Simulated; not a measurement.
Pa56+, configuration [Ar] 3d10 4s2 4p5.

Calculated with a radial shooting solver on a logarithmic mesh with Libxc functionals: Dirac Kohn-Sham, XLYP, spin-unpolarised, spherical densities, finite nucleus; open shells fill j = l - 1/2 first; Fermi nuclear charge, rms radius 5.6995 fm.

Energy parts (hartree):
part                       energy
total                 -24823.9341
kinetic                30696.7635
electron-nucleus      -59619.6326
Hartree                 4443.6996
exchange-correlation    -344.7646

Orbitals (lengths in bohr, moments of r in powers of bohr; r(90%) holds 90 % of the orbital's charge):
orbital  occ.  eigenvalue (hartree)      <r>  r(90%)       <r^4>
1s1/2       2             -4256.118  0.01388  0.0257   2.080e-07
2s1/2       2             -885.7603  0.05743  0.0908  0.00002819
2p1/2       2             -859.0485  0.04654  0.0787  0.00001614
2p3/2       4             -725.4919  0.05659  0.0920  0.00002985
3s1/2       2             -304.3674   0.1475   0.217   0.0009421
3p1/2       2             -292.4609   0.1384   0.209   0.0007932
3p3/2       4             -260.6681   0.1554   0.232    0.001214
3d3/2       4             -242.0974   0.1338   0.207   0.0007521
3d5/2       6             -235.5169   0.1388   0.213   0.0008490
4s1/2       2             -145.7893   0.2947   0.418     0.01335
4p1/2       2             -140.5016   0.2895   0.415     0.01285
4p3/2       3             -129.7409   0.3140   0.448     0.01755

The highest occupied level is 4p3/2 at -3530.4 eV. Summed over all electrons, <r^2> = 1.176 bohr^2, which gives a Langevin (diamagnetic) susceptibility term of -0.932 x 10^-6 cm^3/mol. The electron density at the nucleus is 5.734e+06 e/bohr^3. For comparison, the ionisation energy in NIST's Atomic Spectra Database is 3558 eV (theoretical). In exact Kohn-Sham theory the highest level is minus the ionisation energy, but local and semilocal functionals leave it too shallow, through self-interaction and a potential that decays too fast; potentials with the right tail come closer. The density falls to 0.001 e/bohr^3 at r = 0.80 bohr.

Beside tabulated values, note that spin-unpolarised runs miss the spin-polarisation part of the exchange energy of open shells.

Run time: the calculation behind this needed 0.12 s on one thread (processor not recorded).
